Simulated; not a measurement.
Q: Charge is removed step by step from the 3s down level of Cr+, starting from [Ne] 3s(up 1, down 1) 3p6 3d5. Method: non-relativistic Kohn-Sham, r2SCAN, spin-polarised, spherical densities, point nucleus; open shells are filled with parallel spins first; meta-GGA in the generalised Kohn-Sham scheme; computed with a radial shooting solver on a logarithmic mesh with Libxc functionals. At the starting occupation the eigenvalue is -77.710 eV. Estimate the energy to remove one whole electron from this level, the eigenvalue at the end, and how far E(n) bends from a straight line.

A: Delta-SCF 84.262 eV; final eigenvalue -91.357 eV; the deviation from the straight line is -1.715 eV at 0.5 electron removed, the largest on the grid computed. Slater's transition state (half an electron removed) gives 84.128 eV. Integrating minus the eigenvalue over the occupation (Janak's theorem) gives 84.262 eV. The mean slope of the eigenvalue, de/dn, is 13.6 eV per electron.

Cost: 5 timed runs behind this took 0.11 to 0.13 s of wall time each (median 0.12 s), on one thread (processor not recorded).
